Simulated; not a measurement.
Species: neutral neon. Configuration: [He] 2s1 2p6 3p1 (not the ground configuration). Calculated with a radial shooting solver on a logarithmic mesh with Libxc functionals: non-relativistic Kohn-Sham, r2SCAN, spin-polarised, spherical densities, point nucleus; open shells are filled with parallel spins first; meta-GGA in the generalised Kohn-Sham scheme.

Unscreened Slater integrals over Kohn-Sham orbitals (cm^-1). They are taken over the spin-up orbitals. Empty in this configuration: 3s.

| integral | value |
|---|---|
| F0(3p,3p) | 32999 |
| F2(3p,3p) | 17062 |
| F0(3p,2p) | 44045 |
| F2(3p,2p) | 3405.7 |
| G0(3p,2p) | 1144.8 |
| G2(3p,2p) | 1017.8 |
| F0(3p,2s) | 44023 |
| G1(3p,2s) | 961.36 |
| F0(3p,1s) | 45406 |
| G1(3p,1s) | 565.59 |
| F0(3p,3s) | 37124 |
| G1(3p,3s) | 22967 |
| F0(2p,2p) | 232360 |
| F2(2p,2p) | 104640 |
| F0(2p,2s) | 231490 |
| G1(2p,2s) | 140150 |
| F0(2p,1s) | 334010 |
| G1(2p,1s) | 37962 |
| F0(2p,3s) | 59028 |
| G1(2p,3s) | 2338.1 |
| F0(2s,2s) | 232460 |
| F0(2s,1s) | 330330 |
| G0(2s,1s) | 24794 |
| F0(2s,3s) | 59047 |
| G0(2s,3s) | 1745.3 |
| F0(1s,1s) | 1308400 |
| F0(1s,3s) | 61673 |
| G0(1s,3s) | 718.46 |
| F0(3s,3s) | 43911 |

Derived for the open shells (J is the average intra-shell exchange parameter used in DFT+U). 3p: J = F2/5 = 3412 cm^-1.

Cost: the calculation behind this needed 0.23 s of wall time on one thread (processor not recorded).
